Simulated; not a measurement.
Excited configurations of the fermium ion Fm2+: one electron is placed in a higher orbital outside [Rn] 5f11. The ground configuration is [Rn] 5f12. All-electron calculation, Dirac Kohn-Sham, PBEsol, spin-unpolarised, spherical densities, finite nucleus; open shells fill j = l - 1/2 first; Fermi nuclear charge, rms radius 5.89 fm (estimated from 0.836 A^(1/3) + 0.57 fm). Program: a radial shooting solver on a logarithmic mesh with Libxc functionals. Excitation = E - E(ground); binding = E(ion) - E, where the ion is the core of charge +3; n* = 3/sqrt(2 binding) in atomic units, and the quantum defect is n - n*.

6d3/2: excitation (eV) 6.410; binding (eV) 19.467; quantum defect 3.492; eigenvalue (eV) -14.980; <r> (bohr) 2.441
6f5/2: excitation (eV) 18.092; binding (eV) 7.784; quantum defect 2.034; eigenvalue (eV) -6.197; <r> (bohr) 5.849
7s1/2: excitation (eV) 4.979; binding (eV) 20.897; quantum defect 4.579; eigenvalue (eV) -17.519; <r> (bohr) 3.099
7p1/2: excitation (eV) 9.704; binding (eV) 16.172; quantum defect 4.248; eigenvalue (eV) -13.413; <r> (bohr) 3.655
7d3/2: excitation (eV) 16.523; binding (eV) 9.353; quantum defect 3.382; eigenvalue (eV) -7.792; <r> (bohr) 5.817
7f5/2: excitation (eV) 20.689; binding (eV) 5.187; quantum defect 2.141; eigenvalue (eV) -4.287; <r> (bohr) 10.04

The Delta-SCF ionisation energy is 25.877 eV (NIST Atomic Spectra Database: 23.2 eV, semi-empirical). Self-interaction in the functional shifts the binding energies and quantum defects, so they are the method's values and not measured ones. Spin polarisation and multiplet splitting are left out, so open shells lie too high by an amount that depends on their filling.

Beside tabulated values, note that spin-unpolarised runs miss the spin-polarisation part of the exchange energy of open shells.

Timing: 8 timed runs behind this took 0.26 to 0.31 s of wall time each (median 0.29 s), on one thread (processor not recorded).
